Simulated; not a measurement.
trifluoromethane (CHF3), singlet, geometry from GFN2-xTB.

The input:
Input:
```yaml
crystal:
  periodic: [false, false, false]
  atoms:
    - {symbol: C, position_ang: [0.00184574, 0.00147866, 0.33702587]}
    - {symbol: H, position_ang: [0.00789083, 0.00632154, 1.44084271]}
    - {symbol: F, position_ang: [0.02727377, 1.24268325, -0.13386700]}
    - {symbol: F, position_ang: [1.06198689, -0.64643979, -0.13124532]}
    - {symbol: F, position_ang: [-1.09136790, -0.59793163, -0.11966522]}
basis:
  gaussian:
    orbitals: aug-cc-pVDZ
hamiltonian:
  xc: blyp
```

What does this run give for the number of basis functions, total energy?


- number of basis functions: 101
- total energy: -338.245347 Ha
